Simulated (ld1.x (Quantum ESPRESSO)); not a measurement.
## Pseudopotential generation for astatine: PAW, LDA (PZ), scalar-relativistic.

```
Element                 : At (Z = 85)
Generator               : ld1.x (Quantum ESPRESSO) 7.5
Type                    : PAW
Functional              : LDA (PZ)
Relativity              : scalar-relativistic
Frozen core             : [Xe] 4f14
Valence charge          : 17
Reference configuration : 5d10 6s2 6p2 (charge +3)
Partial waves           : 6s (bound): rcut 1.45, rcutus 1.95 bohr; 6s channel at 1.65 Ry: rcut 1.45, rcutus 1.95 bohr; 6p (bound): rcut 1.65, rcutus 1.75 bohr; 6p channel at -2 Ry: rcut 1.65, rcutus 1.75 bohr; 5d (bound): rcut 1.20, rcutus 1.35 bohr; 5d channel at -4.55 Ry: rcut 1.20, rcutus 1.35 bohr
Local potential         : all-electron potential smoothed inside 1.45 bohr (lloc = -1)
Core correction         : Bessel-smoothed model core, default radius (core density twice the valence density)
Augmentation charge     : PSQ, inside the norm-conserving radii
```

Task: Does this generation succeed?

Result: No. ld1.x (Quantum ESPRESSO) 7.5 stopped with "run_pseudo: Errors in PS-KS equation": the pseudo-atom solver did not find the valence states with the expected number of nodes, which is the usual sign of a ghost state. Before that it printed "Warning: n=2, l=1 expected 0 nodes, found 1".

Timing: the calculation behind this lasted 0.57 s of wall time on one thread (processor not recorded).
